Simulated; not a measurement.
Results of a calculation; reference values are marked as such.
Coulomb parameter of the 6d shell of the bohrium ion Bh3+ in the model configuration [Rn] 5f14 6d3 7s1, as a second difference U = [E(n + 0.5) + E(n - 0.5) - 2 E(n)] / (0.5)^2 with all orbitals relaxed. "Bare": the charge of the atom changes with n. "Screened": the 7s shell takes up the change at fixed total charge, which measures U(6d,6d) + U(7s,7s) - 2 U(6d,7s). Code: a radial shooting solver on a logarithmic mesh with Libxc functionals. Model: scalar-relativistic Kohn-Sham, PBE, spin-unpolarised, spherical densities, finite nucleus; Fermi nuclear charge, rms radius 5.97 fm (estimated from 0.836 A^(1/3) + 0.57 fm). Estimate both.

Answer. U(bare) = 11.128 eV, U(screened by 7s) = 0.458 eV, against the Slater integral F0(6d,6d) = 13.115 eV with frozen orbitals.

Run times: 5 timed runs behind this took 0.18 to 0.19 s of wall time each (median 0.19 s), on one thread (processor not recorded).
